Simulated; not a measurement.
Input for the program:
Input:
```yaml
crystal:
  periodic: [false, false, false]
  atoms:
    - {symbol: O, position_ang: [-0.00000000, -0.00000000, -1.11938575]}
    - {symbol: C, position_ang: [0.00000000, 0.00000000, 0.04267568]}
    - {symbol: N, position_ang: [0.00000000, 0.00000000, 1.24271884]}
basis:
  gaussian:
    orbitals: pcseg-2
hamiltonian:
  xc: hf
magnetization: {spin_polarized: true, initial_magnetization: 1}
```

What does this run give for the number of basis functions, <S^2>, total energy?


- number of basis functions: 90
- <S^2>: 0.834
- total energy: -167.188610 Ha
